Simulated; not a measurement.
Values are calculated unless marked as measured or tabulated.
Species: the germanium ion Ge+. Configuration: [Ar] 3d10 4s1 4p2 (not the ground configuration). Level of theory: scalar-relativistic Kohn-Sham, r2SCAN, spin-polarised, spherical densities, finite nucleus; open shells are filled with parallel spins first; meta-GGA in the generalised Kohn-Sham scheme; Fermi nuclear charge, rms radius 4.0742 fm (a radial shooting solver on a logarithmic mesh with Libxc functionals).

Local quantities along the radius. ELF = 1/(1 + alpha^2) is the electron localisation function; alpha = (tau - tau_W)/tau_unif compares the Pauli kinetic energy density with that of the uniform gas (summed over spins). tau is taken from the large components.

r (bohr),ELF,alpha
0.002708,1.000,0.01888
0.003103,1.000,0.01930
0.003555,1.000,0.01988
0.004072,1.000,0.02062
0.004666,1.000,0.02156
0.005345,0.999,0.02276
0.006124,0.999,0.02426
0.00696,0.999,0.02604
0.007975,0.999,0.02840
0.009136,0.999,0.03143
0.01047,0.999,0.03533
0.01199,0.998,0.04044
0.01374,0.998,0.04723
0.01574,0.997,0.05644
0.01803,0.995,0.06920
0.02066,0.992,0.08732
0.02367,0.987,0.1137
0.02712,0.977,0.1532
0.03107,0.956,0.2138
0.0356,0.913,0.3084
0.04078,0.828,0.4561
0.04672,0.684,0.6798
0.05353,0.506,0.9881
0.06133,0.362,1.328
0.07026,0.294,1.550
0.0805,0.306,1.507
0.09223,0.394,1.240
0.1057,0.538,0.9275
0.1201,0.669,0.7030
0.1376,0.761,0.5598
0.1576,0.798,0.5025
0.1806,0.781,0.5295
0.2069,0.688,0.6740
0.237,0.495,1.010
0.2716,0.297,1.540
0.3111,0.225,1.857
0.3565,0.294,1.550
0.4084,0.480,1.042
0.4679,0.657,0.7218
0.5361,0.750,0.5780
0.6142,0.775,0.5387
0.7036,0.753,0.5729
0.8061,0.681,0.6841
0.9236,0.550,0.9044
1.058,0.378,1.284
1.212,0.241,1.772
1.389,0.202,1.985
1.591,0.285,1.583
1.823,0.483,1.035
2.072,0.653,0.7290
2.374,0.740,0.5930
2.72,0.744,0.5865
3.116,0.680,0.6856
3.57,0.543,0.9178
4.09,0.342,1.386
4.686,0.150,2.380
5.368,0.045,4.593
6.15,0.010,10.01
7.046,0.002,25.20
8.073,0.000,75.17

On this mesh the ELF has minima near r = 0.070, 0.31, 1.4 bohr, which separate the shells, and maxima near 0.16 (0.80), 0.61 (0.78), 2.7 (0.74).

Time and hardware: the run behind this needed 0.15 s on one thread (processor not recorded).
